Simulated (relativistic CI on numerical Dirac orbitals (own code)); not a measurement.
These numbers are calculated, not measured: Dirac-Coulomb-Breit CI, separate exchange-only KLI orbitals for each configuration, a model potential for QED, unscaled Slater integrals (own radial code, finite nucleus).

Configuration list (outside the closed core [Ne]): 3s2.3p6.3d6, 3s2.3p5.3d7, 3s2.3p4.3d8, 3s.3p6.3d7, 3p6.3d8, 3s.3p5.3d8, 3s2.3p6.3d5.4s, 3s2.3p6.3d5.4p, 3s2.3p4.3d7.4s, 3s2.3p6.3d5.4d, 3s2.3p5.3d6.4s, 3s2.3p6.3d5.4f, 3s2.3p4.3d7.4p, 3s2.3p4.3d7.4d, 3s2.3p5.3d6.4p, 3s2.3p6.3d4.4s2, 3s.3p5.3d7.4s, 3s2.3p5.3d6.4d, 3s2.3p6.3d5.5s, 3s.3p6.3d6.4s, 3s2.3p5.3d5.4s2, 3p6.3d7.4s, 3p6.3d7.4d, 3s.3p6.3d5.4s2. Levels of other configurations are missing.

At this charge energies of transitions that change n are usually good to better than 1 %, and those within a shell (Δn = 0) to a few per cent.

Outline of the computed level scheme of Md LXXVIII. Lowest level of each configuration: 3s2.3p6.3d6 3F_4 at 0.000 eV; 3s2.3p5.3d7 5G°_6 at 787.625 eV.

Some strong electric-dipole decays among the lowest 45 levels: 3s2.3p5.3d7 3D°_3 → 3s2.3p6.3d6 3F_4 (7.5e+12 s⁻¹); 3s2.3p5.3d7 3F°_4 → 3s2.3p6.3d6 3F_4 (6.1e+12 s⁻¹); 3s2.3p5.3d7 3P°_1 → 3s2.3p6.3d6 3P_2 (5.1e+12 s⁻¹); 3s2.3p5.3d7 3P°_2 → 3s2.3p6.3d6 3P_2 (3.3e+12 s⁻¹); 3s2.3p5.3d7 3P°_1 → 3s2.3p6.3d6 3P_0 (3.2e+12 s⁻¹); 3s2.3p5.3d7 1P°_1 → 3s2.3p6.3d6 3P_2 (2.7e+12 s⁻¹); 3s2.3p5.3d7 3D°_3 → 3s2.3p6.3d6 3P_2 (1.9e+12 s⁻¹); 3s2.3p5.3d7 3G°_5 → 3s2.3p6.3d6 3F_4 (1.1e+12 s⁻¹).

LS names give the leading component of a level, which can be under half, so a name can repeat, a term be missing and a line seem to break the LS rules.

Cost: the calculation behind this needed 19 s of wall time on one thread (processor not recorded).
